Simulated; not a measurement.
Neutral zirconium, 40 electrons, occupied as [Kr] 4d2 5s2. Method: scalar-relativistic Kohn-Sham, exchange-only B88, spin-polarised, spherical densities, finite nucleus; open shells are filled with parallel spins first (spin-orbit coupling, left out, can overturn this in heavy ions); Fermi nuclear charge, rms radius 4.2694 fm; computed with a radial shooting solver on a logarithmic mesh with Libxc functionals.

Local quantities along the radius. ELF = 1/(1 + alpha^2) is the electron localisation function; alpha = (tau - tau_W)/tau_unif compares the Pauli kinetic energy density with that of the uniform gas (summed over spins). tau is taken from the large components.

r (bohr)    ELF    alpha
0.001681  1.000  0.02098
0.00226   1.000  0.02151
0.003014  0.999  0.02275
0.004053  0.999  0.02504
0.005449  0.999  0.02891
0.007326  0.999  0.03548
0.009849  0.998  0.04704
0.01314   0.995  0.06810
0.01766   0.987   0.1129
0.02374   0.955   0.2177
0.03192   0.810   0.4836
0.04292   0.468    1.066
0.05725   0.304    1.512
0.07697   0.480    1.041
0.1035    0.737   0.5968
0.1391    0.743   0.5875
0.1856    0.420    1.175
0.2495    0.304    1.513
0.3354    0.661   0.7160
0.451     0.776   0.5372
0.6063    0.511   0.9775
0.8087    0.198    2.015
1.087     0.633   0.7614
1.462     0.749   0.5784
1.965     0.382    1.272
2.642     0.209    1.947
3.524     0.469    1.064
4.738     0.672   0.6980
6.37      0.578   0.8539
8.564     0.230    1.829
11.51     0.019    7.181

On this mesh the ELF has minima near r = 0.057, 0.22, 0.81, 2.6 bohr, which separate the shells, and maxima near 0.12 (0.78), 0.45 (0.78), 1.3 (0.77), 4.7 (0.67).

Timing: the run behind this needed 0.2 s (wall time) on one thread (processor not recorded).
